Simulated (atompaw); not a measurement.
**Plane-wave convergence, PAW (atompaw) potential for manganese (Mn)**

atompaw 4.2.0.5 input, output lines left out:

```
Mn 25
GGA-PBESOL scalarrelativistic loggrid 1500 logderivrange -6 5 276
4 4 3 0 0 0
4 1 0
3 2 5
0 0 0
c
c
c
v
c
v
v
v
2
2.75 2.50 2.25 2.00
y
1.6
n
n
y
-0.15
n
custom polynom gramschmidtortho sinc
bessel
2.75
2.75
1.20
1.60
1.75
1.75
```

The pseudo-atom Hamiltonian at the reference potential is diagonalised in spherical Bessel functions j_l(qr) that vanish at 20 bohr, with q² up to the cutoff. All-electron valence levels (Ry): 4s -0.3767, 3p -4.0044, 4p -0.0990, 3d -0.4994.

Task: How do the lowest levels (Ry) of each channel move with the cutoff, and are there ghosts?

Result:

```json
{"cutoff (Ry)": "8", "s #1": "-0.3766", "p #1": "-1.3023", "p #2": "-0.0290", "d #1": "0.0540", "f #1": "0.1103", "f #2": "0.2345", "Σ f·Δε (mRy)": "18979.6"}
{"cutoff (Ry)": "15", "s #1": "-0.3767", "p #1": "-2.9353", "p #2": "-0.0881", "d #1": "-0.2127", "f #1": "0.1103", "f #2": "0.2345", "Σ f·Δε (mRy)": "7848.2"}
{"cutoff (Ry)": "21", "s #1": "-0.3767", "p #1": "-3.4782", "p #2": "-0.0969", "d #1": "-0.4572", "f #1": "0.1103", "f #2": "0.2345", "Σ f·Δε (mRy)": "3367.8"}
{"cutoff (Ry)": "35", "s #1": "-0.3767", "p #1": "-3.9694", "p #2": "-0.0989", "d #1": "-0.4976", "f #1": "0.1103", "f #2": "0.2345", "Σ f·Δε (mRy)": "218.6"}
{"cutoff (Ry)": "50", "s #1": "-0.3767", "p #1": "-4.0024", "p #2": "-0.0990", "d #1": "-0.4990", "f #1": "0.1103", "f #2": "0.2345", "Σ f·Δε (mRy)": "13.8"}
{"cutoff (Ry)": "70", "s #1": "-0.3767", "p #1": "-4.0031", "p #2": "-0.0990", "d #1": "-0.4993", "f #1": "0.1103", "f #2": "0.2345", "Σ f·Δε (mRy)": "8.0"}
{"cutoff (Ry)": "90", "s #1": "-0.3767", "p #1": "-4.0042", "p #2": "-0.0990", "d #1": "-0.4994", "f #1": "0.1103", "f #2": "0.2345", "Σ f·Δε (mRy)": "1.4"}
{"cutoff (Ry)": "120", "s #1": "-0.3767", "p #1": "-4.0043", "p #2": "-0.0990", "d #1": "-0.4994", "f #1": "0.1103", "f #2": "0.2345", "Σ f·Δε (mRy)": "0.5"}
{"cutoff (Ry)": "400", "s #1": "-0.3767", "p #1": "-4.0044", "p #2": "-0.0990", "d #1": "-0.4994", "f #1": "0.1103", "f #2": "0.2345", "Σ f·Δε (mRy)": "0.0"}
```

Result: no extra level below or beside the all-electron valence levels (s, p, d, f tested); 10 mRy is reached at 70 Ry and 1 mRy at 100 Ry.

The atompaw run behind this took 5.7 s of wall time on one thread (processor not recorded). The command was `atompaw < Mn.input > Mn.log`.
